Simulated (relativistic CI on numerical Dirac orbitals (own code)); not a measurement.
**Electric-dipole transitions in Cm LXXII**

Calculated at this level of theory: Dirac-Coulomb-Breit CI, separate exchange-only KLI orbitals for each configuration, a model potential for QED, unscaled Slater integrals (own radial code, finite nucleus).

Configurations in the expansion (outside the closed core [Ne]): 3s²3p⁶3d⁷, 3s²3p⁵3d⁸, 3s²3p⁴3d⁹, 3s3p⁶3d⁸, 3p⁶3d⁹, 3s3p⁵3d⁹, 3s²3p⁶3d⁶4s, 3s²3p⁶3d⁶4p, 3s²3p⁴3d⁸4s, 3s²3p⁶3d⁶4d, 3s²3p⁵3d⁷4s, 3s²3p⁴3d⁸4p, 3s²3p⁶3d⁶4f, 3s²3p⁵3d⁷4p, 3s²3p⁶3d⁵4s², 3s3p⁶3d⁷4s. Levels of other configurations are missing.

```tsv
λ vac (Å)	Lower	Upper	A (s⁻¹)	E lower (Ry)	E upper (Ry)
3.4796	3s²3p⁶3d⁷ ²D5/2 [3]	3s²3p⁶3d⁶4p ²F°7/2 [175]	2.83e+13	2.244	264.129
3.4842	3s²3p⁶3d⁷ ⁴F9/2 [1]	3s²3p⁶3d⁶4p ²H°11/2 [164]	3.61e+13	0.000	261.541
3.4859	3s²3p⁶3d⁷ ⁴F9/2 [1]	3s²3p⁶3d⁶4p ⁴F°9/2 [163]	3.09e+13	0.000	261.416
3.4934	3s²3p⁶3d⁷ ⁴F9/2 [1]	3s²3p⁶3d⁶4p ⁴D°7/2 [158]	2.66e+13	0.000	260.856
7.1400	3s²3p⁵3d⁸ ²G°7/2 [45]	3s²3p⁴3d⁹ ²D5/2 [105]	4.79e+13	91.120	218.748
7.1529	3s²3p⁶3d⁷ ⁴F5/2 [13]	3s²3p⁵3d⁸ ²D°5/2 [70]	1.88e+13	34.996	162.395
7.1678	3s²3p⁶3d⁷ ²H9/2 [15]	3s²3p⁵3d⁸ ²F°7/2 [71]	3.14e+13	35.819	162.953
7.2115	3s²3p⁵3d⁸ ²G°9/2 [40]	3s²3p⁴3d⁹ ²F7/2 [94]	3.82e+13	75.098	201.462
7.2146	3s²3p⁶3d⁷ ²G7/2 [17]	3s²3p⁵3d⁸ ²D°5/2 [70]	2.79e+13	36.086	162.395
7.2262	3s²3p⁶3d⁷ ⁴F9/2 [5]	3s²3p⁵3d⁸ ²G°9/2 [61]	1.37e+13	17.736	143.843
7.2389	3s²3p⁶3d⁷ ⁴P3/2 [6]	3s²3p⁵3d⁸ ²P°3/2 [62]	1.59e+13	18.253	144.137
7.2467	3s²3p⁶3d⁷ ⁴F7/2 [4]	3s²3p⁵3d⁸ ⁴D°7/2 [60]	1.29e+13	17.163	142.912
7.2487	3s²3p⁶3d⁷ ²D3/2 [20]	3s²3p⁵3d⁸ ²D°3/2 [79]	4.55e+13	53.521	179.236
7.2547	3s²3p⁵3d⁸ ²H°11/2 [35]	3s²3p⁴3d⁹ ²G9/2 [90]	4.45e+13	72.994	198.605
7.2739	3s²3p⁶3d⁷ ²H11/2 [8]	3s²3p⁵3d⁸ ²G°9/2 [61]	3.24e+13	18.563	143.843
7.2797	3s²3p⁶3d⁷ ²F7/2 [10]	3s²3p⁵3d⁸ ²F°5/2 [63]	2.62e+13	19.463	144.643
7.2799	3s²3p⁶3d⁷ ⁴F9/2 [5]	3s²3p⁵3d⁸ ⁴D°7/2 [60]	1.31e+13	17.736	142.912
7.2957	3s²3p⁶3d⁷ ²D3/2 [12]	3s²3p⁵3d⁸ ²P°1/2 [64]	4.20e+13	21.862	146.766
7.3251	3s²3p⁶3d⁷ ⁴P5/2 [7]	3s²3p⁵3d⁸ ⁴D°7/2 [60]	1.55e+13	18.508	142.912
7.3398	3s²3p⁶3d⁷ ²D5/2 [18]	3s²3p⁵3d⁸ ²F°7/2 [71]	1.54e+13	38.798	162.953
7.3421	3s²3p⁶3d⁷ ²H9/2 [15]	3s²3p⁵3d⁸ ²H°9/2 [69]	1.84e+13	35.819	159.934
7.8418	3s²3p⁴3d⁹ ⁴F9/2 [50]	3s3p⁵3d⁹ ²F°7/2 [111]	3.57e+13	110.004	226.211
7.8916	3s²3p⁵3d⁸ ²F°7/2 [22]	3s3p⁶3d⁸ ⁴P5/2 [74]	2.43e+13	54.439	169.912
7.8975	3s²3p⁵3d⁸ ⁴G°11/2 [19]	3s3p⁶3d⁸ ⁴F9/2 [73]	3.14e+13	53.047	168.433
7.8986	3s²3p⁵3d⁸ ⁴F°9/2 [23]	3s3p⁶3d⁸ ²F7/2 [75]	1.39e+13	54.984	170.354
7.9233	3s²3p⁵3d⁸ ⁴G°9/2 [29]	3s3p⁶3d⁸ ⁴F7/2 [81]	2.66e+13	70.979	185.990
7.9647	3s²3p⁵3d⁸ ²H°11/2 [35]	3s3p⁶3d⁸ ²G9/2 [84]	1.97e+13	72.994	187.408
8.0324	3s²3p⁵3d⁸ ⁴F°9/2 [23]	3s3p⁶3d⁸ ⁴F9/2 [73]	1.39e+13	54.984	168.433
8.2040	3s²3p⁴3d⁹ ⁴F9/2 [50]	3s3p⁵3d⁹ ⁴F°9/2 [107]	1.94e+13	110.004	221.080
15.782	3s²3p⁶3d⁷ ⁴F9/2 [1]	3s²3p⁵3d⁸ ²F°7/2 [25]	6.22e+12	0.000	57.741
15.905	3s²3p⁶3d⁷ ⁴F7/2 [4]	3s²3p⁵3d⁸ ⁴D°5/2 [37]	3.13e+12	17.163	74.456
15.972	3s²3p⁶3d⁷ ⁴F9/2 [5]	3s²3p⁵3d⁸ ²G°7/2 [38]	5.03e+12	17.736	74.789
16.055	3s²3p⁶3d⁷ ²D5/2 [3]	3s²3p⁵3d⁸ ²P°3/2 [28]	4.56e+12	2.244	59.004
16.119	3s²3p⁶3d⁷ ²H11/2 [8]	3s²3p⁵3d⁸ ²G°9/2 [40]	4.91e+12	18.563	75.098
16.126	3s²3p⁶3d⁷ ⁴P5/2 [7]	3s²3p⁵3d⁸ ⁴S°3/2 [39]	5.01e+12	18.508	75.019
16.138	3s²3p⁵3d⁸ ²F°7/2 [25]	3s²3p⁴3d⁹ ²D5/2 [54]	7.71e+12	57.741	114.209
16.337	3s²3p⁶3d⁷ ²D5/2 [3]	3s²3p⁵3d⁸ ²D°5/2 [27]	3.14e+12	2.244	58.025
16.478	3s²3p⁶3d⁷ ²H9/2 [15]	3s²3p⁵3d⁸ ²G°7/2 [45]	3.32e+12	35.819	91.120
16.562	3s²3p⁵3d⁸ ⁴F°9/2 [23]	3s²3p⁴3d⁹ ⁴F9/2 [50]	3.09e+12	54.984	110.004
16.573	3s²3p⁶3d⁷ ⁴F9/2 [1]	3s²3p⁵3d⁸ ⁴F°9/2 [23]	3.10e+12	0.000	54.984
16.591	3s²3p⁶3d⁷ ²P3/2 [2]	3s²3p⁵3d⁸ ²P°1/2 [24]	3.89e+12	1.400	56.325
16.735	3s²3p⁵3d⁸ ²G°9/2 [40]	3s²3p⁴3d⁹ ²F7/2 [56]	4.90e+12	75.098	129.551
16.742	3s²3p⁶3d⁷ ²H11/2 [8]	3s²3p⁵3d⁸ ²H°11/2 [35]	1.29e+12	18.563	72.994
16.752	3s²3p⁶3d⁷ ⁴F7/2 [4]	3s²3p⁵3d⁸ ⁴F°7/2 [30]	1.39e+12	17.163	71.561
16.867	3s²3p⁶3d⁷ ²F7/2 [10]	3s²3p⁵3d⁸ ²G°7/2 [36]	2.13e+12	19.463	73.491
```

Terms are leading LS components. Brackets give the number of a level in order of energy, since labels repeat. The list gives strong lines, with weight on those to low levels, without lines whose two gauges differ by over a factor of 2.5, among the lowest 200 of 2750 levels, so that lines to higher ones, which can be the strongest, are missing. Levels whose partners in the same complex of configurations lie outside the list can be far off, and so can their lines. Rates are taken at the computed energies, electric ones in the length gauge.

At this charge energies of transitions that change n are usually good to better than 1 %, and those within a shell (Δn = 0) to a few per cent.

LS names give the leading component of a level, which can be under half, so a name can repeat, a term be missing and a line seem to break the LS rules.

Run time: the calculation behind this took 1.6 s of wall time on one thread (processor not recorded).
